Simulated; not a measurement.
`BC1CC1` + CH₄ → `CC1CC1` + BH₃ at 298.15 K and 1 bar (formal exchange of groups at a C–B bond).

Program: an electronic-structure code. Geometries: PBE0-D4/def2-TZVP. ΔE: electronic, gas phase. CBS: MP2 limit from def2 TZ/QZ plus the TZ coupled-cluster correction, frozen cores. This one scheme is used for every species.

```tsv
species	CCSD(T)/CBS energy (Eh)	H − E (kJ/mol)	S (J/(mol·K))
`BC1CC1`	-143.11681	257.8	288.3
CH₄	-40.46206	127.4	186.2
`CC1CC1`	-156.99741	302.6	282.6
BH₃	-26.55200	78.7	188.3
```

H − E and S are ideal-gas, rigid-rotor, harmonic terms from PBE0-D4/def2-TZVP. 1 Eh = 2625.50 kJ/mol, R = 8.31446 J/(mol·K).

**Question.** By hand: ΔE, ΔH, ΔS and ΔG.

**Answer.** ΔE = (-156.99741) + (-26.55200) − (-143.11681) − (-40.46206) = 0.02946 Eh = 77.3 kJ/mol. Δ(H − E) = 302.6 + 78.7 − 257.8 − 127.4 = -3.9, so ΔH = 73.4 kJ/mol. ΔS = 282.6 + 188.3 − 288.3 − 186.2 = -3.6 J/(mol·K). ΔG = 73.4 − 298.15 × (-3.6)/1000 = 74.5 kJ/mol.

**Question.** By hand: the equilibrium constant, and the temperature at which ΔG would vanish if ΔH and ΔS stayed fixed.

**Answer.** log₁₀ K = −ΔG/(RT ln 10) = -13.1. ΔH and −TΔS have one sign here, so there is no such temperature. One of them is within its doubt of zero, so this could turn.

The number of gas molecules stays the same, so ΔS is small and ΔH decides. A doubt of 5 kJ/mol in ΔE shifts log₁₀ K by 0.9 here. These are equilibria of isolated gas molecules and say nothing of rates. Largest T1 diagnostic: 0.010 (customary marks: 0.02 for closed shells, 0.045 for open ones).

Wall-clock times of runs on species here (4 to 12 atoms): PBE0-D4/def2-TZVP relaxation (4 runs), 0.85 to 23 s each; PBE0-D4/def2-TZVP vibrational analysis (4 runs), 1.7 s to 3.2 min each. They ran on 2 threads of Arm Neoverse V1 (where recorded). Some hosts were shared, and the program was a development build.
